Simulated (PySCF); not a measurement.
Species: PhOCH2F, C7H7FO.
Structure used (PBE0-D3(BJ)/def2-SVP), in Å, numbered top down from 1:
```xyz
16
C7H7FO angstrom
F      2.6299   -0.9588    0.5215
C      2.2215   -0.1509   -0.5025
O      1.3205    0.7924   -0.0786
C      0.0258    0.4172    0.1452
C     -0.3608   -0.9020    0.3945
C     -1.7108   -1.1877    0.6012
C     -2.6671   -0.1761    0.5783
C     -2.2653    1.1406    0.3461
C     -0.9254    1.4402    0.1274
H      1.7862   -0.7972   -1.2870
H      3.0983    0.3979   -0.8771
H      0.3871   -1.6926    0.4615
H     -2.0107   -2.2200    0.7968
H     -3.7203   -0.4094    0.7475
H     -3.0051    1.9446    0.3297
H     -0.5899    2.4611   -0.0641
```

Linear response at B3LYP/def2-SVPD (PySCF, frozen core in the response, non-relativistic). One conformer (not necessarily the lowest) at the PBE0-D3(BJ)/def2-SVP geometry, without solvent, vibrations or thermal averaging.

Static isotropic polarisability: 86.81 au (12.86 Å³), principal values 55.3, 91.8, 113.3 au.

What is the polarisability at 1064 nm and at the sodium D line?

87.81 au at 1064 nm (+1.2 %), 90.26 au at 589.3 nm (+4.0 %). The rise at 589.3 nm is 3.44 times that at 1064 nm; a pure ω² law gives 3.26. The lowest singlet lies at 239 nm, shorter than both wavelengths.

What is the isotropic C6 coefficient between two such molecules, C6 = (3/π)∫α(iω)² dω?

2961 au (Eh·bohr⁶) by a ten-point quadrature over imaginary frequencies, which is 1770 eV·Å⁶ or 171 J·nm⁶/mol.

Which effective excitation energy ω̄ makes London's formula C6 = (3/4)α²ω̄ exact here?

ω̄ = 4·C6/(3α²) = 0.524 Eh = 14.3 eV. A one-pole form α(ω) = α/(1 − ω²/ω̄²) fitted to the 1064 nm value gives 10.9 eV. London's choice of the ionisation energy (8.73 eV, ΔSCF at the same level) gives C6 = 1810 au, 39 % too low.

How anisotropic is the static polarisability, by Δα² = ½[(α1 − α2)² + (α2 − α3)² + (α3 − α1)²]?

Δα = 50.8 au, or 0.58 of the isotropic value.

The lowest 6 singlets have (eV, f): 5.18, 0.016; 5.86, 0.062; 6.42, 0.021; 6.76, 0.241; 6.80, 0.348; 6.86, 0.364. What share of the static polarisability do they carry in the sum over states α = Σ f/ω²?

17.35 au, 20.0 % of α; the largest term, 5.72 au, is that of the state at 6.86 eV. Their oscillator strengths add up to 1.05. Higher states carry the rest.

What n − 1 at the D line would an ideal gas of it have at 273.15 K and 1 atm (2.6868 × 10¹⁹ cm⁻³), by n − 1 = 2π·N·α′?

22.58 × 10⁻⁴, a formal value whether or not that pressure can be reached.

Time and hardware: of two timed runs behind this (TDDFT B3LYP/def2-SVPD; inputs of 16 atoms), the shorter took 1.8 min of wall time and the longer 2 min, on one thread (processor not recorded).
